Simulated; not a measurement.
Consider the redistribution: `N[CH2][Al]([OH])[SH]` + `[SiH3]OC1O[SiH2]1` → `[OH][Al]([SH])[O][SiH3]` + `NCC1O[SiH2]1`.

Gas-phase electronic energies from the program, PBE0-D4/def2-TZVP geometries. CBS: MP2 limit from def2 TZ/QZ plus the TZ coupled-cluster correction, frozen cores. Functionals use def2-TZVPP. Each species was taken in one conformer, which may not be the lowest.

```json
{"level": "BLYP-D4", "ΔE (eV)": "-2.16"}
{"level": "r2SCAN0", "ΔE (eV)": "-2.38"}
{"level": "LC-ωPBE", "ΔE (eV)": "-2.33"}
{"level": "CCSD/def2-SVP", "ΔE (eV)": "-2.42"}
```

Question: What does CCSD(T)/CBS give? (Estimate.)

Answer: the program gave: -2.41 eV. The listed levels differ from it by 0.25, 0.03, 0.08, -0.01 eV.

Largest T1 diagnostic among the species: 0.015.

From r2SCAN to r2SCAN0 (25 % exact exchange), in def2-TZVPP and without D4, ΔE moves by −0.08 eV. Leaving LDA and LC-ωPBE aside and taking each functional with its dispersion term where it has one, the values, not all of them listed here, spread over 0.37 eV, from BHLYP-D4 to PBE-D4. LDA lies +0.03 eV from PBE without D4. At CCSD(T), def2-SVP lies +0.03 eV from the extrapolated value and def2-TZVPP +0.01 eV.

CCSD(T)/CBS has its own doubt, a few kJ/mol and more with outer-core shells, so smaller differences from it don't rank the levels.

Wall-clock times of runs on species here (10 to 12 atoms): BLYP-D4/def2-TZVPP single point (4 runs), 0.9 to 2.3 s each; CCSD(T)/def2-TZVPP single point (4 runs), 46 s to 2.9 min each. They ran on 4 threads of various AMD EPYC and Arm Neoverse processors (where recorded). Some hosts were shared, and the program was a development build.
